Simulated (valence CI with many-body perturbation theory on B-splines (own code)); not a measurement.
**Questions on Lv⁸⁵⁺**

Method: valence CI with perturbative core correlation (CI+MBPT): three valence electrons over a frozen Dirac-Fock core [Ar] 3d10, radial functions for each j: 11 s, 11 p, 9 d, 7 f, 5 g, 2 h, 1 i, with the one-electron correlation potential Σ1 (screened to all orders), the two-electron term Σ2, the three-electron term Σ3, Breit, model QED; selected single and double excitations, second order for the rest (own B-spline code, finite nucleus).

The last digits are not significant, and no measured levels were compared; by estimate large intervals hold to a few tenths of a per cent, small ones and those within an open d or f shell to about a per cent. The start configuration was taken from a lighter ion of the sequence.

Levels are named by their leading jj configuration (3d3/2^4 stands for four electrons in 3d with j = 3/2), which in mixed levels can hold well under half, so a name can repeat and another be missing.

Rates and lifetimes use the calculated energies. Strong lines usually hold to 10 to 20 %, long lifetimes can be off by a factor of two.

Q: What is the ground level?

A: (4s^2 4p1/2) J=1/2, composition 100 % 4s2 4p 2P°, g = 0.641.

Q: Among levels below 27092 × 10³ cm⁻¹, which E1 lines absorb most strongly from the ground level?

A: to (4s^2 4d3/2) J=3/2 at 0.8155 nm, f = 1.33; to (4s 4p1/2 4p3/2) J=3/2 at 0.8707 nm, f = 0.741; to (4s 4p1/2 4p3/2) J=1/2 at 0.8688 nm, f = 0.611.

Q: How well does LS coupling describe the low levels?

A: Among the lowest 20 levels the leading LS term, summed over configurations, holds 64 % on average. For single configurations the figures are 63 % in LS and 99 % in jj coupling. Terms mix most in the J = 3/2 level at 14050 × 10³ cm⁻¹, where the leading one holds 34 %.

Q: Where does the other parity begin?

A: At (4s 4p1/2^2) J=1/2, 1772.0 × 10³ cm⁻¹.

Q: What is the ionisation energy?

A: 8659.1 eV.

Run time: the run behind this took 2 min of wall time on one thread of Arm Neoverse V1. The host was shared, so the time is rough.
